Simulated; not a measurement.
All-electron atom: Sg+ in [Rn] 5f14 6d2.5 7s2 7d0.5 (fractional occupations, a model configuration). Calculated with a radial shooting solver on a logarithmic mesh with Libxc functionals: Dirac Kohn-Sham, LDA (Slater exchange, Perdew-Wang correlation), spin-unpolarised, spherical densities, finite nucleus; open shells fill j = l - 1/2 first; Fermi nuclear charge, rms radius 5.97 fm (estimated from 0.836 A^(1/3) + 0.57 fm).

Radial electron density D(r) = 4 pi r^2 rho(r):

```
   r/bohr * D(r) (the largest magnitude, 213, reaches the edge; | marks zero)
0.0006673 |       *
0.0007894 |         *
0.0009338 |           *
 0.001113 |              *
 0.001317 |                 *
 0.001558 |                    *
 0.001858 |                        *
 0.002198 |                            *
   0.0026 |                                *
   0.0031 |                                    *
 0.003667 |                                       *
 0.004373 |                                           *
 0.005173 |                                             *
  0.00612 |                                              *
 0.007297 |                                              *
 0.008632 |                                            *
  0.01021 |                                          *
  0.01218 |                                        *
   0.0144 |                                       *
  0.01704 |                                        *
  0.02032 |                                           *
  0.02403 |                                                *
  0.02843 |                                                    *
   0.0339 |                                                      *
   0.0401 |                                                    *
  0.04744 |                                                *
  0.05657 |                                            *
  0.06692 |                                             *
  0.07916 |                                                  *
  0.09439 |                                                      *
   0.1117 |                                                   *
   0.1332 |                                           *
   0.1575 |                                     *
   0.1863 |                                     *
   0.2222 |                                         *
   0.2628 |                                       *
   0.3109 |                             *
   0.3707 |                   *
   0.4386 |               *
   0.5188 |               *
   0.6186 |              *
   0.7318 |            *
   0.8657 |        *
    1.032 |      *
    1.221 |   *
    1.444 |  *
    1.722 | *
    2.038 |*
     2.41 |*
    2.874 *
      3.4 *
    4.054 *
    4.796 *
    5.673 *
    6.765 *
    8.002 *
    9.466 *
    11.29 *
    13.35 *
     15.8 *
```

D(r) has 5 maxima, at r = 0.00652, 0.0339, 0.0967, 0.231, 0.527 bohr, and minima at 0.0146, 0.0594, 0.168, 0.468 bohr, inside which lie 2.18, 10.65, 30.36, 63.86 electrons.

Timing: the calculation behind this needed 0.26 s of wall time on one thread (processor not recorded).
